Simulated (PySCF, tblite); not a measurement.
Isomers of C3H11NOSi2. Computed values, GFN2-xTB/tblite, gas phase, harmonic and unscaled. Against measured fundamentals such values can be off by several per cent, at times by over 20. Modes of hydrogen on silicon can be 10 to 20 % off. One conformer each.

Electronic energies: PBE0/pcSseg-1 single points on the GFN2-xTB geometries (PySCF, gas phase).

```json
{"SMILES": "O[SiH2]N1CC[SiH2]C1", "electronic energy, lowest = 0 (kcal/mol)": "17.3"}
{"SMILES": "CO[SiH2]/C=C/[SiH2]N", "electronic energy, lowest = 0 (kcal/mol)": "38.8"}
{"SMILES": "NC[Si@H]1CC[SiH2]O1", "electronic energy, lowest = 0 (kcal/mol)": "0.0"}
{"SMILES": "N[Si@@H](O[SiH3])C1CC1", "electronic energy, lowest = 0 (kcal/mol)": "0.6"}
{"SMILES": "CN[SiH2]C(=O)[SiH2]C", "electronic energy, lowest = 0 (kcal/mol)": "56.5"}
```

How do GFN2-xTB zero-point energies change the relative energies?

```tsv
SMILES	ZPE (kcal/mol)	of it from modes above 1550 cm⁻¹	electronic (kcal/mol)	with ZPE, lowest = 0 (kcal/mol)	lowest mode (cm⁻¹)	rings
NC[Si@H]1CC[SiH2]O1	86.9	47.2	0.0	2.6	40	1
N[Si@@H](O[SiH3])C1CC1	83.7	44.8	0.6	0.0	21	1
O[SiH2]N1CC[SiH2]C1	84.6	43.3	17.3	17.6	63	1
CO[SiH2]/C=C/[SiH2]N	82.0	46.3	38.8	36.5	7	0
CN[SiH2]C(=O)[SiH2]C	82.0	46.0	56.5	54.2	16i	0
```

The zero-point energies span 4.9 kcal/mol, from `CO[SiH2]/C=C/[SiH2]N` to `NC[Si@H]1CC[SiH2]O1`. Slightly imaginary modes are left out of the zero-point energy: `CN[SiH2]C(=O)[SiH2]C` 15.7i cm⁻¹. With it `N[Si@@H](O[SiH3])C1CC1` becomes the lowest.

And how do the electronic energies of GFN2-xTB itself compare?

`NC[Si@H]1CC[SiH2]O1` 19.9; `N[Si@@H](O[SiH3])C1CC1` 0.0; `O[SiH2]N1CC[SiH2]C1` 17.6; `CO[SiH2]/C=C/[SiH2]N` 53.5; `CN[SiH2]C(=O)[SiH2]C` 85.1 kcal/mol, lowest = 0. Against the energies above, taken from the same isomer `NC[Si@H]1CC[SiH2]O1`, the largest difference is 20.5 kcal/mol.

Wall-clock times with 18 atoms in the input, where recorded: PBE0/pcSseg-1 NMR shielding in PySCF (5 runs), 36 to 66 s each. They ran on one thread of Arm Neoverse N1 or Intel Xeon Platinum 8259CL (where recorded). The times give a sense of scale. Some hosts were shared with other jobs.
